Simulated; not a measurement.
An input meant for HAT-CN (C₁₈N₁₂) (charge 0, singlet; scaled by 1.25; with a point charge).

```yaml
crystal:
  periodic: [false, false, false]
  atoms:
    - {symbol: N, position_ang: [-6.914604, -3.273736, 0.323943]}
    - {symbol: C, position_ang: [-5.512509, -2.890038, 0.264056]}
    - {symbol: C, position_ang: [-3.772801, -2.456377, 0.190680]}
    - {symbol: N, position_ang: [-3.366469, -0.852017, 0.143006]}
    - {symbol: C, position_ang: [-1.740318, -0.465714, 0.075207]}
    - {symbol: C, position_ang: [-1.254506, 1.294964, 0.020072]}
    - {symbol: N, position_ang: [-2.451842, 2.463005, 0.038741]}
    - {symbol: C, position_ang: [-1.978016, 4.048608, -0.013132]}
    - {symbol: C, position_ang: [-3.248385, 5.315831, 0.005976]}
    - {symbol: N, position_ang: [-4.254437, 6.366711, 0.019804]}
    - {symbol: C, position_ang: [-0.242499, 4.498612, -0.087432]}
    - {symbol: C, position_ang: [0.250484, 6.223080, -0.144544]}
    - {symbol: N, position_ang: [0.617907, 7.630070, -0.190051]}
    - {symbol: N, position_ang: [0.943511, 3.343439, -0.105164]}
    - {symbol: C, position_ang: [0.466022, 1.741091, -0.052520]}
    - {symbol: C, position_ang: [1.747586, 0.438668, -0.071350]}
    - {symbol: N, position_ang: [3.356572, 0.891181, -0.139343]}
    - {symbol: C, position_ang: [4.492490, -0.313287, -0.155535]}
    - {symbol: C, position_ang: [6.223811, 0.152951, -0.227810]}
    - {symbol: N, position_ang: [7.635820, 0.498635, -0.286302]}
    - {symbol: C, position_ang: [4.015366, -2.042341, -0.102597]}
    - {symbol: C, position_ang: [5.261918, -3.332982, -0.122105]}
    - {symbol: N, position_ang: [6.296398, -4.355838, -0.139268]}
    - {symbol: N, position_ang: [2.423176, -2.491463, -0.035051]}
    - {symbol: C, position_ang: [1.274607, -1.275419, -0.018309]}
    - {symbol: C, position_ang: [-0.492757, -1.733679, 0.055559]}
    - {symbol: N, position_ang: [-0.904532, -3.354324, 0.103150]}
    - {symbol: C, position_ang: [-2.514407, -3.735458, 0.169438]}
    - {symbol: C, position_ang: [-2.975641, -5.468895, 0.219724]}
    - {symbol: N, position_ang: [-3.381959, -6.865277, 0.261134]}
basis:
  gaussian: {orbitals: pcseg-2, fitting: {mean_field: def2-universal-jkfit}, point_charges: [{charge: 0.50, position_ang: [11.931, 0.263, 0.420]}]}
hamiltonian: {xc: {name: TPSS}}
output: {forces: true}
```

```sh
$ dft run in.yaml --threads 4 --pin off --events-out ev --progress --plain --max-ram 46080MiB --backend cuda --devices 0, --max-vram 37GiB
```

It prints (some lines left out):

```
Error: YAML parse error: error: line 36 column 19: hamiltonian.xc: no functional is named "TPSS"; the names, which are not case-sensitive, are SVWN5, SPW92, PBE, PBE0, PBEsol, revPBE, revPBE0, RPBE, rPW86-PBE, HSE06, wPBEh, LC-wPBE, HISS, HF, BLYP, B3LYP, B3LYP5, BHLYP, CAM-B3LYP, r2SCAN, r2SCANh, r2SCAN0, r2SCAN50, B97, wB97, wB97X, wB97X-V, B97M-V, wB97M-V, B2PLYP, B2GP-PLYP, PBE0-DH, PBE-QIDH
34 | basis:
35 |   gaussian: {orbitals: pcseg-2, fitting: {mean_field: def2-universal-jkfit}, point_…
36 | hamiltonian: {xc: {name: TPSS}}
37 | output: {forces: true}
```

In this input the method's name isn't one that the program takes here. The input was rejected before any iteration.

The run behind this (30 atoms in its input) lasted 0.05 s of wall time on one NVIDIA H100 GPU, with 4 threads of AMD EPYC 7R13. The host and GPU were shared, so the time is rough. The program was a development build.
